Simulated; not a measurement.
Values are calculated unless marked as measured or tabulated.
Ionisation ladder of thorium, from Th44+ to Th65+. Each ion is in the ground configuration listed by NIST, and IE = E(next ion) - E(this ion). Code: a radial shooting solver on a logarithmic mesh with Libxc functionals. Model: scalar-relativistic Kohn-Sham, PBE, spin-polarised, spherical densities, finite nucleus; open shells are filled with parallel spins first (spin-orbit coupling, left out, can overturn this in heavy ions); Fermi nuclear charge, rms radius 5.7848 fm.

species      configuration  E (hartree)  IE, Delta-SCF (eV)  -e(HOMO) (eV)     HOMO  <r> HOMO (bohr)  IE, NIST (eV)       kind  error (eV)
Th44+            [Kr] 4d10  -25211.0506              2411.4         2379.3       4d            0.329           2390     theory       +21.4
Th45+             [Kr] 4d9  -25122.4340              2479.4         2447.1  4d down            0.327           2455     theory       +24.4
Th46+             [Kr] 4d8  -25031.3182              2547.8         2515.3  4d down            0.325           2524     theory       +23.8
Th47+             [Kr] 4d7  -24937.6899              2616.4         2583.9  4d down            0.323           2598     theory       +18.4
Th48+             [Kr] 4d6  -24841.5381              2685.3         2652.7  4d down            0.322           2669     theory       +16.3
Th49+             [Kr] 4d5  -24742.8552              2772.8         2739.2    4d up            0.319           2737     theory       +35.8
Th50+             [Kr] 4d4  -24640.9567              2844.0         2810.2    4d up            0.318           2864     theory       -20.0
Th51+             [Kr] 4d3  -24536.4416              2915.6         2881.6    4d up            0.316           2935     theory       -19.4
Th52+             [Kr] 4d2  -24429.2969              2987.4         2953.3    4d up            0.314           3013     theory       -25.6
Th53+             [Kr] 4d1  -24319.5121              3059.4         3025.2    4d up            0.312           3086     theory       -26.6
Th54+                 [Kr]  -24207.0799              3451.8         3418.9       4p            0.314           3375     theory       +76.8
Th55+    [Ar] 3d10 4s2 4p5  -24080.2296              3522.3         3489.7  4p down            0.313           3445     theory       +77.3
Th56+    [Ar] 3d10 4s2 4p4  -23950.7872              3592.1         3559.9  4p down            0.311           3522     theory       +70.1
Th57+    [Ar] 3d10 4s2 4p3  -23818.7817              3682.3         3648.7    4p up            0.310           3593     theory       +89.3
Th58+    [Ar] 3d10 4s2 4p2  -23683.4579              3754.3         3720.9    4p up            0.309           3943     theory      -188.7
Th59+    [Ar] 3d10 4s2 4p1  -23545.4916              3825.3         3792.4    4p up            0.307           4025     theory      -199.7
Th60+        [Ar] 3d10 4s2  -23404.9137              4252.3         4217.7       4s            0.295           4230     theory       +22.3
Th61+        [Ar] 3d10 4s1  -23248.6461              4334.3         4299.4    4s up            0.294           4313  semi-emp.       +21.3
Th62+            [Ar] 3d10  -23089.3640              7045.8         6968.4       3d            0.137           6972     theory       +73.8
Th63+             [Ar] 3d9  -22830.4370              7210.1         7132.3  3d down            0.137           7130     theory       +80.1
Th64+             [Ar] 3d8  -22565.4693              7375.4         7297.1  3d down            0.136           7299     theory       +76.4
Th65+             [Ar] 3d7  -22294.4289              7541.3         7462.8  3d down            0.135           7480     theory       +61.3

Reference values: NIST Atomic Spectra Database (exp. = measured, semi-emp. = semi-empirical, theory = theoretical value adopted there). The ionisation energy per charge of the ion left behind rises most, in proportion, at Th62+ ([Ar] 3d10), from 69.908 to 111.84 eV. Open shells are spherical and high-spin; term and fine-structure splittings are not resolved. Spin-orbit splitting is averaged out at the scalar-relativistic level.

Cost: 23 timed runs behind this took 0.14 to 0.2 s of wall time each (median 0.19 s), on one thread (processor not recorded).
